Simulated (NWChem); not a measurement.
```json
[
 {"": "A", "SMILES": "F[Si](F)(Cl)Cl", "formula": "SiCl2F2", "geometry optimised at": "PBE0/def2-SVP"},
 {"": "B", "SMILES": "C[O][Ge][Cl]", "formula": "CH3ClGeO, singlet", "geometry optimised at": "PBE0/def2-SVP"},
 {"": "C", "SMILES": "[Ge]([O]C)[I]", "formula": "CH3GeIO, singlet", "geometry optimised at": "PBE0/def2-SVP"},
 {"": "D", "SMILES": "[Cl][Zr]([F])([Cl])[F]", "formula": "ZrCl2F2", "geometry optimised at": "PBE0/def2-SVP"}
]
```

Rank by vertical ionisation energy (ΔSCF), lowest first, as NWChem gives it at CAM-B3LYP/def2-SVP; def2 core potentials past Kr. Flexible species stand in one conformer each, which need not be the lowest.

C (9.38 eV), B (10.29 eV), D (12.15 eV), A (12.47 eV)
